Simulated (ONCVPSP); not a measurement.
**polonium (Po): ONCV pseudisation with PBE, scalar-relativistic reference atom.**

The input file (ONCVPSP 4.0.1):

```
# ATOM AND REFERENCE CONFIGURATION
# atsym  z   nc   nv     iexc    psfile
  Po 84.00   13    2        4      upf
#
#   n    l    f
    1    0    2.00
    2    0    2.00
    2    1    6.00
    3    0    2.00
    3    1    6.00
    3    2   10.00
    4    0    2.00
    4    1    6.00
    4    2   10.00
    4    3   14.00
    5    0    2.00
    5    1    6.00
    5    2   10.00
    6    0    2.00
    6    1    4.00
#
# PSEUDOPOTENTIAL AND OPTIMIZATION
# lmax
    1
#
#   l,   rc,      ep,       ncon, nbas, qcut
    0    1.85    0.00    4    7    4.10
    1    2.30    0.00    3    7    3.60
#
# LOCAL POTENTIAL
# lloc, lpopt,  rc(5),   dvloc0
    0    5    1.85    0.00
#
# VANDERBILT-KLEINMAN-BYLANDER PROJECTORs
# l, nproj, debl
    0    0    4.00
    1    2    2.90
#
# MODEL CORE CHARGE
# icmod, fcfact, rcfact
    0    0.00    0.00
#
# LOG DERIVATIVE ANALYSIS
# epsh1, epsh2, depsh
   -2.00    5.00    0.02
#
# OUTPUT GRID
# rlmax, drl
    6.00    0.01
#
# TEST CONFIGURATIONS
# ncnf
    4
# nvcnf
#   n    l    f
    2
    6    0    2.00
    6    1    3.00
#
    2
    6    0    2.00
    6    1    2.00
#
    2
    6    0    2.00
    6    1    1.00
#
    2
    6    0    2.00
    6    1    3.50
#
```

Command:

```bash
oncvpsp.x < Po.dat > Po.out
```

Output (shortened: citation, most of the input echo, consistency checks and plot data are left out):

```
ONCVPSP  (Optimized Norm-Conservinng Vanderbilt PSeudopotential)
scalar-relativistic version 4.0.1

#   n    l    f        energy (Ha)
    1    0    2.00    -3.4283652E+03
    2    0    2.00    -6.1874724E+02
    2    1    6.00    -5.2761649E+02
    3    0    2.00    -1.5017038E+02
    3    1    6.00    -1.2423573E+02
    3    2   10.00    -9.8640120E+01
    4    0    2.00    -3.4926091E+01
    4    1    6.00    -2.6433518E+01
    4    2   10.00    -1.6865319E+01
    4    3   14.00    -6.3624023E+00
    5    0    2.00    -6.3175268E+00
    5    1    6.00    -3.9023360E+00
    5    2   10.00    -1.2211469E+00
    6    0    2.00    -6.2152201E-01
    6    1    4.00    -2.0660707E-01

Reference configufation results
  iterations    23
  all-electron total energy (Ha)   -2.21927148D+04

Begin loop to  construct optimized pseudo wave functions
and semi-local pseudopoentials for all angular momenta

Calculating optimized projector #   1

 for l=   0

    Fraction of norm inside rc  0.422105
    Optimizing pswf for qcut=   4.10 a_B^-1,  ecut=   8.40 Ha
    Residual kinetic energy error=  6.47D-04 Ha
 ERROR pspot:  first pseudo wave function has node,          program will stop
 ERROR pspot: try changing psp parameters for this l
```

The run stopped because the optimised pseudo-wave of the first projector has a node, so the radial equation cannot be inverted for a potential.

The run took about 0.18 s on one core of a shared server CPU.
